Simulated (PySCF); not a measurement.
Species: C3H9ClOSi.
Structure used (GFN2-xTB), in Å, numbered top down from 1:
```xyz
15
C3H9ClOSi angstrom
C     -1.431    0.876   -1.005
C     -0.480   -0.164   -0.422
C     -0.977   -0.699    0.916
O      0.777    0.446   -0.243
Si     2.268   -0.111   -0.478
Cl     3.396    1.447    0.049
H     -2.401    0.430   -1.201
H     -1.025    1.267   -1.934
H     -1.548    1.699   -0.304
H     -0.373   -0.999   -1.128
H     -0.271   -1.425    1.313
H     -1.072    0.119    1.626
H     -1.945   -1.177    0.791
H      2.497   -0.445   -1.882
H      2.581   -1.256    0.375
```

The closed-shell SCF was solved with PySCF and density fitting under several settings on one GFN2-xTB geometry (grid level 2 and gas phase unless stated).

```csv
settings,basis functions,SCF cycles,E (Eh),HOMO (eV),LUMO (eV),dipole (D)
PBE0/pcSseg-1,161,12,-944.1790,-8.28,0.38,2.67
PBE0/def2-SVPD,206,12,-943.8731,-8.27,0.11,2.50
"B97-2/pcseg-1, start guess sap",137,20,-944.6374,-8.06,0.33,2.75
mPW1PW91/pcseg-1,137,12,-944.6470,-8.35,0.32,2.77
"B97-D/6-311+G(2d,p), start guess vsap, fitting basis def2-qzvpp-jkfit",232,17,-944.6930,-6.80,-0.68,2.38
"wB97X-D/6-31G, start guess sap",80,16,-944.4828,-9.94,1.98,3.63
```

Task: Estimate the rows for these settings: (1) HF/def2-TZVP; (2) wB97X-D/6-31G*, IEF-PCM acetonitrile, level shift 0.2 Eh.

Result: 
```
                                                settings  basis functions  SCF cycles     E (Eh)  HOMO (eV)  LUMO (eV)  dipole (D)
                                            HF/def2-TZVP              252          10  -942.3384     -11.82       3.28        2.56
wB97X-D/6-31G*, IEF-PCM acetonitrile, level shift 0.2 Eh              110          11  -944.6247      -9.89       2.49        3.48
```

Task: Over all rows, what range does the HOMO–LUMO gap span?

Result: From 6.12 eV (B97-D/6-311+G(2d,p), start guess vsap, fitting basis def2-qzvpp-jkfit) to 15.10 eV (HF/def2-TZVP). The functional of the narrowest has no exact exchange, that of the widest 100 % exact exchange.

Task: And the dipole moment?

Result: From 2.38 D (B97-D/6-311+G(2d,p), start guess vsap, fitting basis def2-qzvpp-jkfit) to 3.63 D (wB97X-D/6-31G, start guess sap); the largest is 1.53 times the smallest, and the median is 2.71 D.

Task: Compare two rows with the functional PBE0: PBE0/pcSseg-1 and PBE0/def2-SVPD. Which energy is lower, and by how much?

Result: PBE0/pcSseg-1 (161 functions) lies 0.3059 Eh or 192 kcal/mol below PBE0/def2-SVPD (206 functions). The smaller set gives the lower energy; the two sets aren't nested, so the variational bound doesn't order them by size.

B97-D and wB97X-D ran without the empirical dispersion term, which would shift the total energy alone. Cycle counts include a coarse-grid stage where the run had one. All basis functions are spherical, in the Pople sets too. The structure is a single GFN2-xTB conformer; no vibrational corrections.

Timing: 8 timed runs behind this (inputs of 15 atoms) took 11 to 55 s of wall time each (median 19 s), on one thread of Arm Neoverse V1 (where recorded). Among them: wB97X-D/6-31G NMR shielding, 11 s; wB97X-D/6-31G* NMR shielding, 14 s; HF/def2-TZVP NMR shielding, 18 s; mPW1PW91/pcseg-1 indirect spin-spin coupling, 19 s; TDDFT B97-D/6-311+G(2d,p), 54 s; PBE0/pcSseg-1 NMR shielding, 55 s. This isn't a like-for-like benchmark. Some hosts were shared, so the times are rough.
